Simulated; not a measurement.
The numbers below are computed, except where a source is named.
Task: Ionisation of neutral radium, [Rn] 7s2, to [Rn] 7s1 as the strength of local exchange is varied. Code: a radial shooting solver on a logarithmic mesh with Libxc functionals. Model: Dirac Kohn-Sham, Slater X-alpha exchange (alpha = 2/3 is LDA exchange), no correlation, spin-unpolarised, spherical densities, finite nucleus; Fermi nuclear charge, rms radius 5.7211 fm.

| alpha | E(Ra) (hartree) | exchange (hartree) | IE (eV) | -e of the level emptied (eV) | <r> of it (bohr) |
|---|---|---|---|---|---|
| 0.617 | -24985.3952 | -387.5009 | 4.585 | 2.439 (7s1/2) | 4.931 |
| 0.624 | -24989.7919 | -391.9661 | 4.616 | 2.466 (7s1/2) | 4.919 |
| 0.657 | -25010.5294 | -413.0372 | 4.765 | 2.598 (7s1/2) | 4.862 |
| 0.667 | -25016.8169 | -419.4291 | 4.811 | 2.639 (7s1/2) | 4.845 |
| 0.825 | -25116.3689 | -520.8403 | 5.559 | 3.312 (7s1/2) | 4.596 |
| 1.005 | -25230.2622 | -637.3302 | 6.472 | 4.152 (7s1/2) | 4.351 |
| 1.008 | -25232.1647 | -639.2803 | 6.488 | 4.166 (7s1/2) | 4.347 |
| x | -25253.1021 | -660.7505 | 6.662 | 4.329 (7s1/2) | 4.306 |

Which alpha was used in the last row?

Result: alpha = 1.041. NIST Atomic Spectra Database: 5.278 eV (measured). The Delta-SCF value meets it near alpha = 0.77. Spin polarisation and multiplet splitting are left out, so open shells lie too high by an amount that depends on their filling.

Beside tabulated values, note that spin-unpolarised runs miss the spin-polarisation part of the exchange energy of open shells.

Run times: 16 timed runs behind this took 0.12 to 0.14 s of wall time each (median 0.13 s), on one thread (processor not recorded).
